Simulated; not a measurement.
Reactions of `B[BH][GeH3]`.

Program: an electronic-structure code. Geometries: PBE0-D4/def2-TZVP. ΔE: electronic, gas phase. CCSD(T)/CBS adds triple-zeta CCSD(T) − MP2 to the extrapolated MP2 energy (def2 sets, frozen cores). This one scheme is used for every species. DFT in def2-TZVPP. B3LYP here is the variant with VWN-RPA as its local correlation; programs differ in this. For Ge outer-core shells are correlated without core-valence functions, which leaves a few kJ/mol of doubt a bond. Scalar relativity is left out up to krypton. Each species was taken in one conformer, which may not be the lowest.

| reaction | CCSD(T)/CBS(def2) (eV) |
| --- | --- |
| `B[BH][GeH3]` + `[OH][GeH2][F]` → `[F][GeH2][O][GeH3]` + `BB` | -0.25 |
| `B[BH][GeH3]` + `C=C[O][AlH2]` → `[AlH2][BH][GeH3]` + `BOC=C` | 0.29 |
| `B[BH][GeH3]` + `O[Si](F)(Cl)Cl` → `F[Si](Cl)(Cl)[O][GeH3]` + `BB` | -0.37 |
| `B[BH][GeH3]` + `FCCCCl` → `BBCCCl` + `F[CH2][GeH3]` | 0.17 |
| `B[BH][GeH3]` + `NCBCl` → `N[BH][GeH3]` + `BCBCl` | -2.52 |
| `B[BH][GeH3]` + `C[SiH](F)S` → `F[SiH](S)[GeH3]` + `BBC` | 0.05 |
| `B[BH][GeH3]` + trimethylsilane → `C[SiH](C)[GeH3]` + `BBC` | ? |
| `B[BH][GeH3]` + `CCC(O)=S` → `BCC(O)=S` + `C[BH][GeH3]` | ? |
| `B[BH][GeH3]` + `CB(N)Cl` → `BBN` + `C[B](Cl)[GeH3]` | 0.21 |
| `B[BH][GeH3]` + dimethylamine → `C[N](C)[GeH3]` + `BB` | ? |

Problem. Fill in the missing values. (An estimate is asked.)

Solution. The program gave: `B[BH][GeH3]` + trimethylsilane → `C[SiH](C)[GeH3]` + `BBC`: -0.10 eV; `B[BH][GeH3]` + `CCC(O)=S` → `BCC(O)=S` + `C[BH][GeH3]`: -0.45 eV; `B[BH][GeH3]` + dimethylamine → `C[N](C)[GeH3]` + `BB`: +0.10 eV.

Largest T1 diagnostic: 0.016, for `BCC(O)=S`.

Wall times of runs on species here (6 to 14 atoms): PBE0-D4/def2-TZVPP single point (28 runs), 0.75 to 8.5 s each on 2 to 4 threads, plus one NVIDIA H100 GPU for 2 of the runs; PBE0-D4/def2-TZVP vibrational analysis (21 runs), 17 s to 4.1 min each on 2 to 4 threads, plus one NVIDIA H100 GPU for one of the runs. They ran on various AMD EPYC and Arm Neoverse processors (where recorded). Some hosts and some GPUs were shared, so the times are rough. The program was a development build.
